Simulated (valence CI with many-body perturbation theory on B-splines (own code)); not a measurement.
# Hyperfine factors and g values of Ra LXXXII

Calculated by configuration interaction combined with many-body perturbation theory (CI+MBPT): five valence electrons over a frozen Dirac-Fock core [He], radial functions for each j: 11 s, 11 p, 10 d, 8 f, 5 g, 2 h, with the one-electron correlation potential Σ1 (screened to all orders), the two-electron term Σ2, the three-electron term Σ3, Breit, model QED; selected single and double excitations, second order for the rest, scaled by the run's own slope (own B-spline code, finite nucleus).

The last digits are not significant, and no measured levels were compared; by estimate large intervals hold to a few tenths of a per cent, small ones and those within an open d or f shell to about a per cent. Among the levels kept, up to 8500 cm⁻¹ of a level comes from second order outside the variational space, and about a tenth of that is noise between levels of different J, which matters for small intervals.

A/g_I is the dipole constant over the nuclear g factor μ/I (μ in nuclear magnetons, uniformly magnetised nucleus), B/Q the quadrupole constant per barn. Both hold the static response of the core; the bare values leave it out. Large factors of s and p1/2 electrons are usually good to 5 to 10 %; those of open d and f shells near neutrality can be off by tens of per cent, and small factors of p3/2, d and f electrons come from cancelling terms and can be off by a factor of two or in sign, in half-filled shells by more. B is blank for J = 1/2, where it vanishes, and for nearly pure S terms. Energies count from the lowest level.

Levels are named by their leading jj configuration (3d3/2^4 stands for four electrons in 3d with j = 3/2), which in mixed levels can hold well under half, so a name can repeat and another be missing. Letters in brackets count levels of one name in rising energy.

```csv
Level,E (eV),g,A/g_I (MHz),A/g_I bare,B/Q (MHz/b),B/Q bare
(2s^2 2p1/2^2 2p3/2) J=3/2,0,1.290,1460000,1490000,2960000,2960000
(2s^2 2p1/2 2p3/2^2) J=3/2,3168,1.420,-1920000,-1880000,99000,99100
(2s^2 2p1/2 2p3/2^2) J=5/2,3190,1.144,4880000,4890000,-6970,-6980
(2s^2 2p1/2 2p3/2^2) J=1/2,3262,0.590,1.85e+07,1.84e+07,,
(2s 2p1/2^2 2p3/2^2) J=5/2,3630,1.419,1.19e+07,1.19e+07,236000,236000
(2s 2p1/2^2 2p3/2^2) J=1/2,3767,1.951,5.39e+07,5.34e+07,,
(2s 2p1/2^2 2p3/2^2) J=3/2,3768,1.153,-9060000,-8890000,-200000,-200000
(2s^2 2p3/2^3) J=3/2,6441,1.275,1490000,1520000,-3070000,-3070000
(2s 2p1/2 2p3/2^3) J=3/2 [a],6837,1.578,1.20e+07,1.19e+07,-2350000,-2350000
(2s 2p1/2 2p3/2^3) J=5/2,6881,1.267,1.54e+07,1.53e+07,-3250000,-3250000
(2s 2p1/2 2p3/2^3) J=1/2,6972,1.317,-2.18e+07,-2.15e+07,,
(2s 2p1/2 2p3/2^3) J=3/2 [b],6977,0.980,146000,228000,-1070000,-1070000
(2p1/2^2 2p3/2^3) J=3/2,7487,1.282,1410000,1470000,-3000000,-3000000
(2s 2p3/2^4) J=1/2,10169,1.889,5.43e+07,5.38e+07,,
(2p1/2 2p3/2^4) J=1/2,10695,0.590,1.86e+07,1.85e+07,,
(2s^2 2p1/2^2 3s) J=1/2,12402,1.976,1.56e+07,1.55e+07,,
(2s^2 2p1/2^2 3p1/2) J=1/2,12542,0.634,5560000,5540000,,
(2s^2 2p1/2^2 3p3/2) J=3/2,13493,1.313,438000,450000,926000,927000
(2s^2 2p1/2^2 3d3/2) J=3/2,13604,0.776,254000,254000,167000,168000
(2s^2 2p1/2^2 3d5/2) J=5/2,13842,1.180,88300,88300,167000,168000
(2s^2 2p1/2 2p3/2 3s) J=3/2 [a],15597,1.639,2660000,2660000,1930000,1930000
(2s^2 2p1/2 2p3/2 3s) J=1/2,15610,1.280,-8920000,-8810000,,
(2s^2 2p1/2 2p3/2 3s) J=5/2,15616,1.285,7730000,7710000,2930000,2930000
(2s^2 2p1/2 2p3/2 3s) J=3/2 [b],15625,0.929,4480000,4510000,1680000,1690000
(2s^2 2p1/2 2p3/2 3p1/2) J=1/2,15735,1.720,-5580000,-5510000,,
(2s^2 2p1/2 2p3/2 3p1/2) J=3/2 [a],15740,1.107,3530000,3550000,595000,596000
(2s^2 2p1/2 2p3/2 3p1/2) J=5/2,15752,1.020,5730000,5730000,2910000,2920000
(2s^2 2p1/2 2p3/2 3p1/2) J=3/2 [b],15813,1.283,2280000,2310000,2970000,2970000
(2s 2p1/2^2 2p3/2 3s) J=5/2,16009,1.562,1.48e+07,1.47e+07,2980000,2990000
(2s 2p1/2^2 2p3/2 3s) J=3/2 [a],16046,1.393,1.65e+07,1.64e+07,1600000,1600000
(2s 2p1/2^2 2p3/2 3s) J=1/2,16132,0.819,-2.08e+07,-2.05e+07,,
(2s 2p1/2^2 2p3/2 3s) J=3/2 [b],16144,1.359,-4760000,-4650000,2130000,2140000
(2s 2p1/2^2 2p3/2 3p1/2) J=5/2,16160,1.297,1.28e+07,1.27e+07,2940000,2950000
(2s 2p1/2^2 2p3/2 3p1/2) J=3/2 [a],16161,1.624,1.65e+07,1.64e+07,2060000,2060000
(2s 2p1/2^2 2p3/2 3p1/2) J=1/2,16272,1.258,-1.75e+07,-1.72e+07,,
(2s 2p1/2^2 2p3/2 3p1/2) J=3/2 [b],16273,0.951,-6070000,-5940000,1640000,1640000
(2s^2 2p1/2 2p3/2 3p3/2) J=5/2 [a],16675,1.396,-1470000,-1440000,3200000,3200000
(2s^2 2p1/2 2p3/2 3p3/2) J=1/2 [a],16679,1.545,-4950000,-4910000,,
(2s^2 2p1/2 2p3/2 3p3/2) J=3/2 [a],16685,1.091,6150000,6150000,-1860000,-1860000
(2s^2 2p1/2 2p3/2 3p3/2) J=7/2,16690,1.198,3480000,3490000,3880000,3880000
```

The run behind this took 2.6 min of wall time on one thread of Intel Xeon Platinum 8488C (Sapphire Rapids). The host was shared with other jobs, which can slow a run.
